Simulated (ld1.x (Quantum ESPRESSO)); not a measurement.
**Building the PAW potential for Ho (PBE, scalar-relativistic).**

Ho, PAW, made with ld1.x (Quantum ESPRESSO) 7.5 (PBE, scalar-relativistic). Core [Kr] 4d10, reference 4f11 5s2 5p6 5d0 6s2 6p0. Waves: 5s (bound): rcut 2.48, rcutus 2.68 bohr; 6s (bound): rcut 2.48, rcutus 2.68 bohr; 5p (bound): rcut 2.94, rcutus 3.20 bohr; 6p (bound, empty): rcut 2.94, rcutus 3.20 bohr; 5d (bound, empty): rcut 3.26, rcutus 3.46 bohr; 5d channel at 1.05 Ry: rcut 3.26, rcutus 3.46 bohr; 4f (bound): rcut 1.50, rcutus 1.96 bohr; 4f channel at 4.65 Ry: rcut 1.50, rcutus 1.96 bohr. Local part: all-electron potential smoothed inside 1.82 bohr (lloc = -1). Core correction: Bessel-smoothed model core inside 1.55 bohr. Augmentation charge: BESSEL, radius 1.18 bohr.

All-electron outer shells of the reference configuration (PBE, scalar-relativistic, ld1.x):

```csv
shell,level (eV),outermost node (bohr),outermost maximum (bohr)
4p,-302.99,0.27,0.51
4d,-159.15,0.25,0.53
5s,-50.38,0.61,1.14
5p,-25.87,0.66,1.29
6s,-3.79,1.55,3.43
4f,-3.14,–,0.53
6p,-1.15,1.90,4.75
5d,-1.04,0.75,2.11
```

What the tests gave:

| Property | Result |
| --- | --- |
| Configuration tests | test run stopped at test 1 of 7 (negative rho) |
| Lowest eigenvalue of the overlap operator | -2.75 (d channel); it is negative, so in a basis up to 400 Ry S is not positive definite and the file is unfit for use |

The ghost test of this file was not conclusive. Its overlap operator is not positive definite in a basis up to 400 Ry (lowest eigenvalue s -0.04, p -0.94, d -2.75), so the file is unfit for use: the generalised eigenproblem breaks down once the basis is large enough, and its test numbers describe a broken file.

Generation and tests took about 2.6 s on one core of a shared server CPU.
